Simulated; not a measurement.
Calculation: PBE-D3(BJ)/def2-SVP. Gas-phase values, no solvent.

Reference species: cubic cage (HSiO1.5)7(vinylSiO1.5) (neutral, multiplicity 1).

- dipole moment: 1.12 D
- HOMO–LUMO gap: 5.38 eV

Changed species: cubic cage (HSiO1.5)7(trifluoromethylSiO1.5) (Y = trifluoromethyl; the reference has Y = vinyl).

What does the change do to the dipole moment and HOMO–LUMO gap?

the dipole moment rises by 1.23 D, to 2.35 D; the HOMO–LUMO gap increases by 1.46 eV, to 6.84 eV.
